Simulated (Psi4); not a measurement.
Someone meant to run HF/6-31G* run with Psi4 on ethylenediamine (C$_{2}$H$_{8}$N$_{2}$), singlet, geometry from GFN2-xTB.

Here is a job for Psi4.
```
memory 2 GB

molecule mol {
0 1
N     1.80389178    0.38626777   -0.22442841
C     0.55694421    0.17700189    0.49221348
C    -0.55492179   -0.18446869   -0.49175578
N    -1.75934788   -0.55072401    0.23450925
H     2.55231782    0.59994733    0.42532920
H     1.71475544    1.17096056   -0.86238442
H     0.23886758    1.05364064    1.08495630
H     0.69696335   -0.65910161    1.18080159
H    -0.23414157   -1.04963774
H    -0.70278446    0.65914184   -1.18994644
H    -2.49325710   -0.81799969   -0.41196303
H    -2.09666295    0.23904307    0.77595401
}

set {
  basis 6-31g*
  reference rhf
}

energy('scf')
print_variables()
```

Output, abridged:

```
Traceback (most recent call last):
  File "psi4", line 375, in <module>
  File "<string>", line 15, in <module>
  File "site-packages/psi4/driver/molutil.py", line 285, in geometry
  File "site-packages/qcelemental/molparse/from_string.py", line 263, in from_string
  File "site-packages/qcelemental/molparse/from_string.py", line 237, in from_string
  File "site-packages/qcelemental/molparse/from_string.py", line 218, in parse_as_psi4_ish

qcelemental.exceptions.MoleculeFormatError: Unprocessable Molecule remnants under [psi4, xyz, xyz+, psi4+]:
H    -0.23414157   -1.04963774

Printing out the relevant lines from the Psithon --> Python processed input file:
    from psi4.driver.wrapper_database import database, db, DB_RGT, DB_RXN
    from psi4.driver.wrapper_autofrag import auto_fragments
    psi4_io = core.IOManager.shared_object()
    core.set_memory_bytes(2000000000)

--> mol = geometry("""
    0 1
    N     1.80389178    0.38626777   -0.22442841
    C     0.55694421    0.17700189    0.49221348
    C    -0.55492179   -0.18446869   -0.49175578
    N    -1.75934788   -0.55072401    0.23450925

!------------------------------------------------------------------!
!                                                                  !
!  Unprocessable Molecule remnants under [psi4, xyz, xyz+, psi4+]: !
! H    -0.23414157   -1.04963774                                   !
!                                                                  !
!------------------------------------------------------------------!
```

Task: What went wrong, and how is it mended?

Result: The z coordinate of atom 9 was lost. The program stops before any SCF cycle: `qcelemental.exceptions.MoleculeFormatError: Unprocessable Molecule remnants under [psi4, xyz, xyz+, psi4+]:`. Mend: give three coordinates.
```diff
 0 1
-N     1.80389178    0.38626777   -0.22442841
-C     0.55694421    0.17700189    0.49221348
-C    -0.55492179   -0.18446869   -0.49175578
-N    -1.75934788   -0.55072401    0.23450925
-H     2.55231782    0.59994733    0.42532920
-H     1.71475544    1.17096056   -0.86238442
-H     0.23886758    1.05364064    1.08495630
-H     0.69696335   -0.65910161    1.18080159
-H    -0.23414157   -1.04963774
-H    -0.70278446    0.65914184   -1.18994644
-H    -2.49325710   -0.81799969   -0.41196303
-H    -2.09666295    0.23904307    0.77595401
+N     1.803892    0.386268   -0.224428
+C     0.556944    0.177002    0.492213
+C    -0.554922   -0.184469   -0.491756
+N    -1.759348   -0.550724    0.234509
+H     2.552318    0.599947    0.425329
+H     1.714755    1.170961   -0.862384
+H     0.238868    1.053641    1.084956
+H     0.696963   -0.659102    1.180802
+H    -0.234142   -1.049638   -1.076059
+H    -0.702784    0.659142   -1.189946
+H    -2.493257   -0.818000   -0.411963
+H    -2.096663    0.239043    0.775954
 }
```
The mended run converges to -189.26499 Eh.
